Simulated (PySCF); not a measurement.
Ranking problems on computed properties.

All species are isolated and taken at one optimised geometry (atoms past krypton carry core potentials, spin–orbit coupling is left out). Electronic properties by PySCF.

The conformers computed, where there is a choice (atom-mapped SMILES and torsion angles):
- `[CH3:1]/[C:2]([Cl:3])=[C:4](/[CH3:5])[Se:6](=[O:7])/[C:8]([CH3:9])=[C:10](\[CH3:11])[Cl:12]`: C2–C4–Se6–O7 -138°, C4–Se6–C8–C9 100°
- `[CH3:1][Ge:2]([CH3:3])([CH3:4])[c:5]1[cH:6][cH:7][cH:8][n:9][cH:10]1`: C1–Ge2–C5–C6 -1°
- `[CH3:1][Ge:2]([CH3:3])([CH3:4])[c:5]1[cH:6][cH:7][n:8][cH:9][cH:10]1`: C1–Ge2–C5–C6 -128°
- `[CH2:1]=[CH:2][C:3](=[O:4])[O:5][CH3:6]`: C1–C2–C3–O4 -1°, C2–C3–O5–C6 180°
- `[CH2:1]=[CH:2][O:3][C:4]([CH3:5])=[O:6]`: C1–C2–O3–C4 -179°, C2–O3–C4–C5 180°
- `[CH3:1][CH2:2][C:3](=[O:4])[CH:5]=[O:6]`: C1–C2–C3–O4 1°, C2–C3–C5–O6 0°

Question: Rank by dipole moment, lowest first (B3LYP/def2-SVPD at PBE0-D3(BJ)/def2-SVP geometries).
A. `C/C(Cl)=C(/C)[Se](=O)/C(C)=C(\C)Cl`
B. `[CH3][Ge]([CH3])([CH3])[C]1=CC=NC=C1`
C. `[CH3][Ge]([CH3])([CH3])[c]1cccnc1`
D. `[H][Sb]([H])[SiH3]`

Answer: D (0.27 D), C (2.47 D), B (2.85 D), A (3.38 D).

Q: By how much do the two ends of that ranking differ?

A: By 3.11 D, between `C/C(Cl)=C(/C)[Se](=O)/C(C)=C(\C)Cl` and `[H][Sb]([H])[SiH3]`.

Question: Rank by smallest rotational constant, lowest first (PBE0-D3(BJ)/def2-SVP).
A. `O=C(C=C)OC`
B. `[O+]#CCF`
C. `C=COC(C)=O`
D. `[H][Sb]([H])[SiH3]`

Answer: C (1.839 GHz), A (1.933 GHz), D (2.833 GHz), B (4.280 GHz).

Q: By how much do the two ends of that ranking differ?

A: By 2.441 GHz, between `[O+]#CCF` and `C=COC(C)=O`.

Question: Rank by vertical ionisation energy, highest first (ΔSCF CAM-B3LYP/def2-SVPD at PBE0-D3(BJ)/def2-SVP geometries).
A. `C=COC(C)=O`
B. `CCC(=O)C=O`
C. `O(C(=O)C=C)C`
D. `C[CH2][In]([Br])[CH2]C`

Answer: C (10.55 eV), B (10.06 eV), A (9.69 eV), D (9.06 eV).

Q: By how much do the two ends of that ranking differ?

A: By 1.49 eV, between `C=CC(=O)OC` and `C[CH2][In]([Br])[CH2]C`.

Wall time of the runs: PBE0-D3(BJ)/def2-SVP geometry optimisation (4 runs, 6 to 12 atoms), 7.2 to 36 s each; TDDFT CAM-B3LYP/def2-SVPD (4 runs, 12 to 16 atoms), 71 s to 13 min each; TDDFT B3LYP/def2-SVPD (4 runs, 7 to 24 atoms), 10 s to 12 min each. They ran on one thread of various AMD EPYC and Arm Neoverse processors (where recorded). Each time covers all that its run computed. Some hosts were shared with other jobs.
